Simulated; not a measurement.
Values are calculated unless marked as measured or tabulated.
Task: The moscovium ion Mc12+ is in [Rn] 5f14 6d3. Level of theory: scalar-relativistic Kohn-Sham, r2SCAN, spin-polarised, spherical densities, finite nucleus; meta-GGA in the generalised Kohn-Sham scheme; Fermi nuclear charge, rms radius of each element as measured or else 0.836 A^(1/3) + 0.57 fm (a radial shooting solver on a logarithmic mesh with Libxc functionals). Open shells are filled with parallel spins first. One electron is removed from 6s, 5f, 6p, 6d in turn, with full relaxation. Which removal costs least, and what does each cost?

Result: 6d 199.07 eV; 6p 272.49 eV; 5f 313.19 eV; 6s 371.72 eV. The 6d electron leaves first.

Cost: 5 timed runs behind this took 0.22 to 0.24 s of wall time each (median 0.23 s), on one thread (processor not recorded).
